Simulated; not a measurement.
Question: Predict a relaxed structure of Cu(AsH3)(SMe) (CH6AsCuS), charge 0, singlet, at PBE0-D4/def2-SVP.

Answer: 
```xyz
10

Cu    0.232   -0.268    0.691
As    0.588   -2.489    0.245
H    -0.533   -3.357   -0.281
H     1.024   -3.406    1.364
H     1.634   -2.914   -0.761
S    -0.073    1.794    1.210
C    -0.627    2.525   -0.371
H     0.135    2.444   -1.161
H    -0.817    3.595   -0.198
H    -1.563    2.075   -0.737
```
Point group Cs (tolerance 0.1 Å). The metal has 2 neighbours: As 2.29 Å, S 2.15 Å. This is one stationary point.

Time and hardware: the PBE0-D4/def2-SVP relaxation behind this (10 atoms in its input) needed 15 s of wall time on 4 threads of Arm Neoverse V1. The host was shared, and the program was a development build.
